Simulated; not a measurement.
Consider the hydrogenolysis of a C–N bond: `CBCN` + H₂ → `CBC` + NH₃.

Isolated molecules relaxed with PBE0-D4/def2-TZVP; ΔE leaves out vibrations. CBS: MP2 limit from def2 TZ/QZ plus the TZ coupled-cluster correction, frozen cores. This one scheme is used for every species. DFT in def2-TZVPP. B3LYP here is the variant with VWN-RPA as its local correlation; programs differ in this. HSE06 is defined as in plane-wave codes. One conformer a species, not always the lowest.

Question: Is it downhill or uphill in electronic energy at CCSD(T)/CBS, and by how much? (Best estimate.)

Answer: The calculation gave: Downhill: ΔE = -109.4 kJ/mol.

Question: What do these levels give: B3LYP-D4, HSE06-D4, CAM-B3LYP-D4, ωB97M-V, PBE-QIDH, BLYP, PBE0, B3LYP, BHLYP, CAM-B3LYP, HF/def2-TZVPP, SCS-MP2/def2-TZVPP? (Estimate.)

Answer: The calculation gave: B3LYP-D4 -107.0, HSE06-D4 -107.2, CAM-B3LYP-D4 -108.1, ωB97M-V -107.6, PBE-QIDH -110.6, BLYP -111.2, PBE0 -110.3, B3LYP -113.1, BHLYP -115.7, CAM-B3LYP -111.4, HF/def2-TZVPP -121.1, SCS-MP2/def2-TZVPP -109.7 kJ/mol.

Largest T1 diagnostic among the species: 0.009.

The D4 term adds +6.1 kJ/mol with B3LYP and +3.3 kJ/mol with PBE0; it sums over pairs of atoms, weighted by their polarisabilities, and B3LYP, whose exchange is more repulsive, gets the larger term. In def2-TZVPP, CCSD(T) changes the Hartree–Fock value by +11.8 kJ/mol (the triples alone add +3.0 kJ/mol) and MP2 changes it by +11.9 kJ/mol. From PBE to PBE0 (25 % exact exchange), in def2-TZVPP and without D4, ΔE moves by −3.6 kJ/mol.

Wall-clock times of runs on species here (2 to 12 atoms): PBE0-D4/def2-TZVPP single point (4 runs), 0.05 to 3.5 s each; B97M-V/def2-TZVPP single point (4 runs), 0.15 to 12 s each; wB97M-V/def2-TZVPP single point (4 runs), 0.15 to 15 s each; PBE0-D4/def2-TZVP vibrational analysis (4 runs), 0.15 s to 3.1 min each. They ran on 2 threads of AMD EPYC 7R13 or Arm Neoverse V1 (where recorded). Some hosts were shared with other jobs. The program was a development build.
